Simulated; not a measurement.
Starting geometry of a relaxation: [C3H7Te]+ (intended: bonds 2 C–C, 7 C–H, 1 C–Te, 1 H–Te), flat 2D drawing taken as the geometry.

```xyz
11

C      1.3081    -0.4263     0.0000
C     -0.0003     0.6716     0.0000
C     -1.3087    -0.4263     0.0000
Te     0.8537     2.1507     0.0000
H      2.1446    -1.1282     0.0000
H      2.0109     0.4114     0.0000
H      0.7147    -1.3399     0.0000
H     -0.8543     2.1507     0.0000
H     -2.1463    -1.1291     0.0000
H     -0.7129    -1.3438     0.0000
H     -2.0096     0.4091     0.0000
```
Charge +1, spin multiplicity 1.

Calculation: PBE0/def2-TZVP with def2 ECPs, restricted.

After 24 energy evaluations the energy has fallen by 370.6 kcal/mol and it keeps the bonding that the shown geometry already has, SMILES C[C+](C)[TeH], which is not the intended one (H8 bridging C2 and Te). Against the intended bonding: No longer counted as bonds: C2–H8 (1.71 → 2.69 Å) (as at the start). The end point (C1): minimum.

Final geometry:
```xyz
11

C      1.3354    -0.5674    -0.2333
C      0.1485     0.2821    -0.0332
C     -1.1480    -0.3619     0.2181
Te     0.3972     2.2600    -0.1232
H      1.4836    -1.1843     0.6630
H      2.2557    -0.0253    -0.4461
H      1.1377    -1.2777    -1.0462
H     -1.1995     2.6027     0.1761
H     -1.3915    -1.0016    -0.6417
H     -1.0473    -1.0501     1.0674
H     -1.9719     0.3233     0.3990
```

The intended structure (bonds 2 C–C, 7 C–H, 1 C–Te, 1 H–Te) lies 31.5 kcal/mol higher at this level. The run left the plane of its flat start without a push: numerical noise or an electronic solution of lower symmetry broke it. Bonds are judged by distance (1.2 times the sum of covalent radii, 1.32 for bridging hydrogen, 1.5 where pieces are held stiffly; atoms across a flat four-ring of two O, N, S or halogen bridges, and doubly bridged s-block atoms, are not joined).
